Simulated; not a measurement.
Br4+, configuration [Ar] 3d10 4s2 4f1 (not the ground configuration). Calculated with a radial shooting solver on a logarithmic mesh with Libxc functionals: scalar-relativistic Kohn-Sham, r2SCAN, spin-unpolarised, spherical densities, finite nucleus; meta-GGA in the generalised Kohn-Sham scheme; Fermi nuclear charge, rms radius 4.1629 fm.

Unscreened Slater integrals over Kohn-Sham orbitals (hartree).

| integral | value |
|---|---|
| F0(4f,4f) | 0.27044 |
| F2(4f,4f) | 0.14527 |
| F4(4f,4f) | 0.095492 |
| F6(4f,4f) | 0.070132 |
| F0(4f,4s) | 0.33643 |
| G3(4f,4s) | 0.055290 |
| F0(4f,3d) | 0.34551 |
| F2(4f,3d) | 0.027861 |
| F4(4f,3d) | 0.0075506 |
| G1(4f,3d) | 0.0078319 |
| G3(4f,3d) | 0.0044303 |
| G5(4f,3d) | 0.0030189 |
| F0(4f,3p) | 0.34568 |
| F2(4f,3p) | 0.025499 |
| G2(4f,3p) | 0.0037248 |
| G4(4f,3p) | 0.0023932 |
| F0(4s,4s) | 0.60733 |
| F0(4s,3d) | 0.76629 |
| G2(4s,3d) | 0.071706 |
| F0(4s,3p) | 0.76955 |
| G1(4s,3p) | 0.058129 |
| F0(3d,3d) | 1.5730 |
| F2(3d,3d) | 0.75520 |
| F4(3d,3d) | 0.47555 |
| F0(3d,3p) | 1.5818 |
| F2(3d,3p) | 0.76145 |
| G1(3d,3p) | 0.91936 |
| G3(3d,3p) | 0.57118 |
| F0(3p,3p) | 1.6063 |
| F2(3p,3p) | 0.80688 |

Derived for the open shells (J is the average intra-shell exchange parameter used in DFT+U). 4f: F4/F2 = 0.657, F6/F2 = 0.483, J = (286 F2 + 195 F4 + 250 F6)/6435 = 0.01207 hartree.

Cost: the run behind this took 0.09 s of wall time on one thread (processor not recorded).
